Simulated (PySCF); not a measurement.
In(OMe2)Et3, C₈H₂₁InO.
Cartesian coordinates in Å at the PBE0-D3(BJ)/def2-SVP level; atoms count from 1:
```xyz
31
C8H21InO angstrom
In     0.107   -0.176   -0.681
O     -0.009   -0.209    1.750
C      1.087   -0.370    2.614
C     -1.261   -0.282    2.381
H      2.000   -0.298    2.010
H      1.058   -1.354    3.114
H      1.098    0.423    3.383
H     -1.412   -1.268    2.855
H     -1.362    0.506    3.149
H     -2.031   -0.133    1.613
C      2.302   -0.111   -0.778
C      2.839    0.077   -2.194
H      2.701   -1.043   -0.342
H      2.651    0.712   -0.130
H      3.942    0.127   -2.229
H      2.541   -0.751   -2.860
H      2.466    1.006   -2.657
C     -0.983    1.729   -0.764
C     -0.337    2.817    0.085
H     -2.029    1.558   -0.455
H     -1.037    2.046   -1.820
H     -0.887    3.775    0.051
H     -0.273    2.523    1.146
H      0.695    3.030   -0.240
C     -0.963   -2.071   -0.968
C     -2.470   -1.946   -1.150
H     -0.725   -2.705   -0.095
H     -0.510   -2.585   -1.833
H     -2.970   -2.923   -1.282
H     -2.956   -1.461   -0.286
H     -2.730   -1.334   -2.030
```

Theory: PBE0-D3(BJ)/def2-SVP geometry optimisation, gas phase, def2 core potentials past Kr (PySCF 2.14.0).

Take the most abundant isotopes and a rigid rotor. The values belong to one conformer.

**Question.** Give the principal moments of inertia and the rotational constants in cm⁻¹.

**Answer.** Ia = 637.30, Ib = 719.46, Ic = 848.74 u·Å²; 505379 MHz·u·Å²/I gives 793.0, 702.4 and 595.4 MHz, that is A = 0.02645, B = 0.02343, C = 0.01986 cm⁻¹.

**Question.** What kind of rotor is it?

**Answer.** An asymmetric top; Ray's κ = 0.083.

**Question.** What does the inertial defect say?

**Answer.** Not planar: Δ = Ic − Ia − Ib = -508.02 u·Å². For a rigid frame Δ = −2 Σ m c², so Σ m c² = 254.01 u·Å² lies off the ab plane: 60.88 from hydrogen and 193.13 from heavier atoms. The atom farthest from that plane is 3.49 Å away.

**Question.** Give the other two planar moments, Paa and Pbb, and the rms extents of the mass along the axes.

**Answer.** Paa = Σ m a² = (Ib + Ic − Ia)/2 = 465.45 and Pbb = Σ m b² = (Ia + Ic − Ib)/2 = 383.29 u·Å². With the mass M = 248.06 u, the rms extents √(P/M) along a, b and c are 1.37, 1.24, 1.01 Å.

**Question.** List the rotational levels J(Ka,Kc) to J = 3 (K).

**Answer.** Above 0(0,0), as E/k:
J = 1: 1(0,1) 0.062, 1(1,1) 0.067, 1(1,0) 0.072
J = 2: 2(0,2) 0.184, 2(1,2) 0.186, 2(1,1) 0.201, 2(2,1) 0.215, 2(2,0) 0.217
J = 3: 3(0,3) 0.363, 3(1,3) 0.364, 3(1,2) 0.394, 3(2,2) 0.401, 3(2,1) 0.412, 3(3,1) 0.437, 3(3,0) 0.438

**Question.** Which lines would a microwave search look for?

**Answer.** The dipole components are |μa| = 2.75 D, |μb| = 1.65 D, |μc| = 1.37 D. The squared components, which scale the intensities, stand as 1.00 : 0.36 : 0.25 (a : b : c). Some of the stronger lines:

```
type  branch         J(Ka,Kc)   MHz  lower level (cm⁻¹)
   a       Q  2(1,1) ← 2(1,2)   321               0.129
   b       Q  2(2,0) ← 2(1,1)   326               0.140
   b       Q  2(1,1) ← 2(0,2)   359               0.128
   b       Q  2(2,1) ← 2(1,2)   593               0.129
   a       R  1(0,1) ← 0(0,0)  1298               0.000
   b       R  1(1,1) ← 0(0,0)  1388               0.000
   c       R  1(1,0) ← 0(0,0)  1495               0.000
   b       R  2(0,2) ← 1(1,1)  2451               0.046
   a       R  2(1,2) ← 1(1,1)  2489               0.046
   a       R  2(0,2) ← 1(0,1)  2541               0.043
   b       R  2(1,2) ← 1(0,1)  2579               0.043
   a       R  2(1,1) ← 1(1,0)  2703               0.050
   c       R  2(1,1) ← 1(0,1)  2900               0.043
   b       R  2(2,1) ← 1(1,0)  2974               0.050
   c       R  2(2,0) ← 1(1,0)  3029               0.050
   c       R  2(2,1) ← 1(1,1)  3081               0.046
   b       R  2(2,0) ← 1(1,1)  3136               0.046
```

**Question.** Estimate the classical rotational partition function at 100 K, 298.15 K and 500 K.

**Answer.** Point group C1, symmetry number σ = 1; q = (√π/σ)·√((kT/h)³/(ABC)), k/h = 20836.6 MHz/K: 293000 at 100 K, 1510000 at 298.15 K, 3270000 at 500 K.

Atoms past krypton carry def2 core potentials. Stationary, but not proved a minimum. No vibrational averaging or centrifugal distortion is included, and the geometry carries the error of its method. A rigid rotor knows nothing of internal rotation, which can split or shift real lines.

Time: 11 min wall, 25 min CPU; peak memory 1.6 GiB. Hardware: 2 threads of an Intel Xeon Platinum 8259CL at 2.50 GHz, no GPU, on a shared host. This is the geometry optimisation.
